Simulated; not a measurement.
The numbers below are computed, except where a source is named.
The table gives one normalised radial function P(r) = r R(r) of Lr55+ in [Kr] 4d10 4f2 (r in bohr). Level of theory: scalar-relativistic Kohn-Sham, LB94 model potential, spin-polarised, spherical densities, finite nucleus; open shells are filled with parallel spins first (spin-orbit coupling, left out, can overturn this in heavy ions); Fermi nuclear charge, rms radius 5.95 fm (estimated from 0.836 A^(1/3) + 0.57 fm) (a radial shooting solver on a logarithmic mesh with Libxc functionals).

| r | P |
|---|---|
| 0.001267 | 0.0278 |
| 0.001611 | 0.0402 |
| 0.002031 | 0.0574 |
| 0.002582 | 0.0825 |
| 0.003283 | 0.1181 |
| 0.004173 | 0.1678 |
| 0.005263 | 0.2333 |
| 0.00669 | 0.3235 |
| 0.008505 | 0.4396 |
| 0.01081 | 0.5813 |
| 0.01363 | 0.7346 |
| 0.01733 | 0.8884 |
| 0.02204 | 0.9953 |
| 0.02801 | 0.9899 |
| 0.03533 | 0.8045 |
| 0.04491 | 0.3699 |
| 0.05709 | -0.2875 |
| 0.07258 | -0.9909 |
| 0.09153 | -1.3929 |
| 0.1164 | -1.1569 |
| 0.1479 | -0.1458 |
| 0.188 | 1.2270 |
| 0.2371 | 2.1480 |
| 0.3015 | 2.1476 |
| 0.3832 | 1.3874 |
| 0.4872 | 0.5705 |
| 0.6144 | 0.1464 |
| 0.781 | 0.0191 |

Which n and l does it have? It may be an empty orbital.

Answer. n = 4, l = 1: the number of nodes gives n - l - 1 = 2, the rise at small r (about r^(l+1), flatter next to the nucleus through relativity) gives l, and the extent must fit the shell. The curve is that of 4p down; the table hardly tells the two spins apart. 4p down: eigenvalue -4079.4 eV, 2 radial nodes at r = 0.0518, 0.152 bohr, <r> = 0.273 bohr, 90 % of the charge inside 0.391 bohr.

The run behind this took 0.23 s of wall time on one thread (processor not recorded).
